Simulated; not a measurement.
Reactions of `CSC(F)[SiH3]`.

Calculated with an electronic-structure code (gas phase, PBE0-D4/def2-TZVP geometries, no zero-point term in ΔE). CBS: MP2 limit from def2 TZ/QZ plus the TZ coupled-cluster correction, frozen cores. This one scheme is used for every species. Triplets are unrestricted, without spin–orbit coupling. For Ga outer-core shells are correlated without core-valence functions, which leaves a few kJ/mol of doubt a bond. Scalar relativity is left out up to krypton. Each species was taken in one conformer, which may not be the lowest.

(1) Order these by ΔE at CCSD(T)/CBS, lowest first. (Best estimate.)
A. `CSC(F)[SiH3]` + NH₃ → `NC(F)[SiH3]` + CH₃SH
B. `CSC(F)[SiH3]` + `[CH3][Ga]([CH3])[OH]` → `[CH3][Ga]([CH3])[O][SiH3]` + `CSCF`
C. `CSC(F)[SiH3]` → `C[SiH](F)CS`
D. `CSC(F)[SiH3]` → `[CH2]` (triplet) + `FC([SiH3])S`
E. `CSC(F)[SiH3]` + `NO` → `CON` + `FC([SiH3])S`
F. `CSC(F)[SiH3]` + H₂S → `CSC([SiH3])S` + H–F
G. `CSC(F)[SiH3]` → `FCSC[SiH3]`

Largest T1 diagnostic: 0.013, for `[CH3][Ga]([CH3])[OH]`.

Results:

(1) C (-288.8 kJ/mol), B (-122.3 kJ/mol), F (-46.7 kJ/mol), G (-11.2 kJ/mol), A (+10.9 kJ/mol), E (+37.9 kJ/mol), D (+433.0 kJ/mol).

Wall times of runs on species here: PBE0-D4/def2-TZVP vibrational analysis (12 runs), 1.2 s to 2.5 min each. They ran on 2 to 4 threads of various AMD EPYC, Arm Neoverse and Intel Xeon processors (where recorded), plus one NVIDIA H100 GPU for one of the runs. Some shared hosts and GPUs; development build.
